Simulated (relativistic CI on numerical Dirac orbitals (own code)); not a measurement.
Og²¹⁺: q coefficients and field-shift factors

These numbers are calculated, not measured: Dirac-Coulomb-Breit CI, separate exchange-only KLI orbitals for each configuration, derivatives by finite differences, unscaled Slater integrals, QED left out (own radial code, finite nucleus).

CI space (outside the closed core [Xe] 4f14): 5d¹⁰5f¹¹6s²6p⁶, 5d¹⁰5f¹³6p⁶, 5d¹⁰5f¹²6s6p⁶, 5d¹⁰5f¹³6s²6p⁴, 5d¹⁰5f¹²6s²6p⁵, 5d¹⁰5f¹³6s6p⁵, 5d⁹5f¹²6s²6p⁶, 5d¹⁰5f¹²6s6p⁵7s. Levels of other configurations are missing.

With x = (α/α₀)² − 1 an excitation energy changes as ω = ω₀ + qx; K = 2q/ω₀ is the relative enhancement. Terms are leading LS components, so labels can repeat. The field-shift factor is F = δν/δ⟨r²⟩ for the transition from the lowest level.

Lowest level 5d¹⁰5f¹³6s²6p⁴ ²G°9/2.

```tsv
Level	ω₀ (cm⁻¹)	q (cm⁻¹)	F (GHz/fm²)
5d¹⁰5f¹³6s²6p⁴ ⁴G°11/2	833	1586	-4.45
5d¹⁰5f¹³6s²6p⁴ ²F°7/2	5414	4328	-6.35
5d¹⁰5f¹³6s²6p⁴ ²D°3/2	6458	4479	-7.94
5d¹⁰5f¹³6s²6p⁴ ²D°5/2	13759	5296	-3.73
5d¹⁰5f¹³6s²6p⁴ ²F°7/2	46083	7472	-30.8
5d¹⁰5f¹³6s²6p⁴ ²F°5/2	79369	69360	67.3
5d¹⁰5f¹³6s²6p⁴ ⁴D°3/2	85627	70700	68.3
5d¹⁰5f¹³6s²6p⁴ ⁴D°1/2	87930	72810	63.3
5d¹⁰5f¹³6s²6p⁴ ²G°9/2	89798	70680	70
5d¹⁰5f¹³6s²6p⁴ ²G°7/2	91717	69250	70.2
5d¹⁰5f¹³6s²6p⁴ ²F°5/2	130969	75210	40
5d¹⁰5f¹²6s²6p⁵ ⁴H°13/2	714908	-382500	445
5d¹⁰5f¹²6s²6p⁵ ⁴G°11/2	717897	-366300	412
5d¹⁰5f¹²6s²6p⁵ ⁴I°15/2	720053	-384300	450
5d¹⁰5f¹²6s²6p⁵ ²G°9/2	720474	-344300	357
5d¹⁰5f¹²6s²6p⁵ ⁴G°11/2	725568	-343600	347
5d¹⁰5f¹²6s²6p⁵ ²D°5/2	726420	-324200	325
5d¹⁰5f¹²6s²6p⁵ ²F°7/2	729465	-197500	15.9
5d¹⁰5f¹²6s²6p⁵ ²G°9/2	741572	-55150	-288
5d¹⁰5f¹²6s²6p⁵ ²P°1/2	743393	-377500	437
5d¹⁰5f¹²6s²6p⁵ ²F°7/2	750516	423500	-333
5d¹⁰5f¹²6s²6p⁵ ²P°3/2	753119	-294400	266
5d¹⁰5f¹³6s²6p⁴ ⁴D°7/2	754965	931100	-4480
```

At this charge transitions that keep the count of f electrons are usually good to a few per cent. Levels that differ in their count of f electrons can be misplaced by several ten thousand cm⁻¹, since the correlation energy of f electrons is missing or only estimated; rates across such gaps can be off by orders of magnitude.

**Question.** Which transition from the lowest level has the largest |K|?

**Answer.** 5d¹⁰5f¹³6s²6p⁴ ⁴G°11/2 at 833 cm⁻¹, K = 3.81.
